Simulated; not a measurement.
Values are calculated unless marked as measured or tabulated.
How relativity changes the ionisation of neutral mendelevium ([Rn] 5f13 7s2) to Md+ ([Rn] 5f13 7s1). Spin-unpolarised spherical Kohn-Sham, PBEsol, point nucleus unless stated (finite: rms radius 5.8921 fm), a radial shooting solver on a logarithmic mesh with Libxc functionals. A level marked "c x" has the speed of light scaled by that factor and shares open shells by 2j + 1; other Dirac levels either fill j = l - 1/2 first or share by 2j + 1.

level                               E(Md) (hartree)  E(Md+) (hartree)  IE (eV)   HOMO  <r> HOMO (bohr)
non-rel.                                -32030.1341       -32029.9282    5.601     7s            4.577
scalar-rel.                             -35645.7612       -35645.5103    6.828     7s            3.784
scalar-rel., finite nucleus             -35600.2268       -35599.9766    6.809     7s            3.793
Dirac, 2j+1 shares                      -35849.6551       -35849.4031    6.857  7s1/2            3.780
Dirac, low j first                      -35849.6888       -35849.4369    6.855  7s1/2            3.781
Dirac, 2j+1 shares, finite nucleus      -35802.8236       -35802.5723    6.838  7s1/2            3.789
Dirac, c x 1.25                         -34156.4250       -34156.1970    6.204  7s1/2            4.134
Dirac, c x 5                            -32141.7211       -32141.5143    5.629  7s1/2            4.554

NIST Atomic Spectra Database: 6.6 eV (semi-empirical). The relativistic part of the total energy of Md is -3773 hartree (Dirac, 2j+1 shares, finite nucleus), 12 % of the non-relativistic value. Spin polarisation and multiplet splitting of open shells are left out at every level.

Beside tabulated values, note that relativity, absent from the non-relativistic runs, is large for the heavy elements, and spin-unpolarised runs miss the spin-polarisation part of the exchange energy of open shells, and scalar-relativistic runs lack spin-orbit coupling.

Run times: 16 timed runs behind this needed 0.16 to 0.46 s of wall time each (median 0.28 s), on one thread (processor not recorded).
